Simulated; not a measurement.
Reactions of C3H7NSi (`C[SiH2]C1=NC1`).

Calculated with an electronic-structure code (gas phase, PBE0-D4/def2-TZVP geometries, no zero-point term in ΔE). CBS: MP2 limit from def2 TZ/QZ plus the TZ coupled-cluster correction, frozen cores. This one scheme is used for every species, atoms too. For atomizations the MP2-based limit and the directly extrapolated one differ by several kJ/mol either way, and by 10 to 25 for some Ge, Se and Sn compounds, so smaller differences from it don't rank the levels. Open shells (•) are unrestricted, without spin–orbit coupling. Spin–orbit coupling would lower the free atoms: a little for C, Si. Elements past krypton have def2 core potentials. For Se, Sn outer-core shells are correlated without core-valence functions, so the limit isn't a true one: a few kJ/mol of doubt a bond, and 10 to 20 or more in all where bonds break to atoms. Scalar relativity is left out up to krypton. One conformer a species, not always the lowest.

```
                                                        reaction  CCSD/CBS(def2) (kJ/mol)
                              `C[SiH2]C1=NC1` → `CC([SiH3])=C=N`                      -38
`C[SiH2]C1=NC1` + `[NH2][SnH3]` → `C[SiH2][NH][SnH3]` + `C1=NC1`                      -43
                   `C[SiH2]C1=NC1` + H₂O → `O[SiH2]C1=NC1` + CH₄                      -93
                     `C[SiH2]C1=NC1` + H₂ → `[SiH3]C1=NC1` + CH₄                      -24
                        `C[SiH2]C1=NC1` → 3 C• + 7 H• + N• + Si•                     4473
              `C[SiH2]C1=NC1` + H₂Se → `[SeH]C1=NC1` + `C[SiH3]`                       47
 `C[SiH2]C1=NC1` + `C[S][AlH2]` → `C[SiH2]C[S][AlH2]` + `C1=NC1`                       56
                                 `C[SiH2]C1=NC1` → `C#C[SiH2]CN`                      -12
                           `C[SiH2]C1=NC1` → `C1=NC1` + `C[SiH]`                      254
                                 `C[SiH2]C1=NC1` → `CC[SiH2]C#N`                     -182
```

Give the CCSD(T)/CBS values in the same order. (An estimate is asked.)

The calculation gave: -38, -42, -91, -20, 4548, 44, 53, -9, 258, -178 kJ/mol.

Largest T1 diagnostic: 0.014, for `CC([SiH3])=C=N`.

Wall times of runs on species here (2 to 14 atoms): PBE0-D4/def2-TZVP relaxation (18 runs), 0.15 to 95 s each; PBE0-D4/def2-TZVP vibrational analysis (14 runs), 0.15 s to 2.6 min each. They ran on 2 to 4 threads of various AMD EPYC, Arm Neoverse and Intel Xeon processors (where recorded). Some hosts were shared, and the program was a development build.
